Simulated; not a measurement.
The numbers below are computed, except where a source is named.
All-electron atom: Nd in [Xe] 4f2.5 5d0.5 6s2 6p1 (fractional occupations, a model configuration).

Level of theory: scalar-relativistic Kohn-Sham, SCAN, spin-polarised, spherical densities, finite nucleus; open shells are filled with parallel spins first (spin-orbit coupling, left out, can overturn this in heavy ions); meta-GGA in the generalised Kohn-Sham scheme; Fermi nuclear charge, rms radius 4.9123 fm (a radial shooting solver on a logarithmic mesh with Libxc functionals).

Energy parts (eV):
| part | energy |
|---|---|
| total | -261906.27 |
| kinetic | 278744.96 |
| electron-nucleus | -635305.94 |
| Hartree | 100712.81 |
| exchange-correlation | -6058.11 |

Orbitals (lengths in bohr, moments of r in powers of bohr; r(max) is where P^2 peaks; r(90%) holds 90 % of the orbital's charge):
orbital  occ.  eigenvalue (eV)   <1/r>  r(90%)   r(max)
1s up       1        -43479.28   66.04  0.0426  0.01510
1s down     1        -43479.27   66.04  0.0426  0.01510
2s up       1        -7064.919   15.28   0.156  0.08541
2s down     1        -7064.877   15.28   0.156  0.08541
2p up       3        -6312.890   14.39   0.145  0.06894
2p down     3        -6312.855   14.39   0.145  0.06894
3s up       1        -1554.175   5.576   0.390   0.2433
3s down     1        -1553.189   5.579   0.390   0.2433
3p up       3        -1315.207   5.261   0.396   0.2385
3p down     3        -1314.190   5.264   0.395   0.2385
3d up       5        -984.1312   4.983   0.378   0.1964
3d down     5        -983.2877   4.986   0.377   0.1964
4s up       1        -324.8784   2.329   0.868   0.5648
4s down     1        -322.3074   2.329   0.868   0.5646
4p up       3        -245.9189   2.150   0.930   0.5890
4p down     3        -243.2904   2.149   0.930   0.5888
4d up       5        -133.4491   1.886    1.05   0.6165
4d down     5        -130.6780   1.886    1.05   0.6163
4f up     2.5         -14.0278   1.366    1.60   0.6437
5s up       1         -50.2090  0.9305    2.04    1.292
5s down     1         -49.0959  0.9178    2.06    1.305
5p up       3         -30.0718  0.7987    2.39    1.453
5p down     3         -29.0858  0.7914    2.40    1.457
5d up     0.5          -5.9600  0.5217    3.93    1.972
6s up       1          -5.7972  0.3249    5.68    3.356
6s down     1          -4.8399  0.3144    5.78    3.459
6p up       1          -2.5132  0.2502    7.32    4.267

The highest occupied level is 6p up at -2.513 eV. Spin moment in Bohr magnetons: 4. Summed over all electrons, <r^2> = 103.5 bohr^2, which gives a Langevin (diamagnetic) susceptibility term of -82 x 10^-6 cm^3/mol. The electron density at the nucleus is 4.723e+05 e/bohr^3 (large components only). The density falls to 0.001 e/bohr^3 at r = 5.65 bohr. The spin density at the nucleus is 5.345 e/bohr^3 (1s 0.001, 2s -0.351, 3s -5.801, 4s 1.100, 5s 7.758, 6s 2.638).

Empty levels of this run are not shown, since the potential may be unsettled where no density lies.

Run time: the calculation behind this took 0.33 s (wall time) on one thread (processor not recorded).
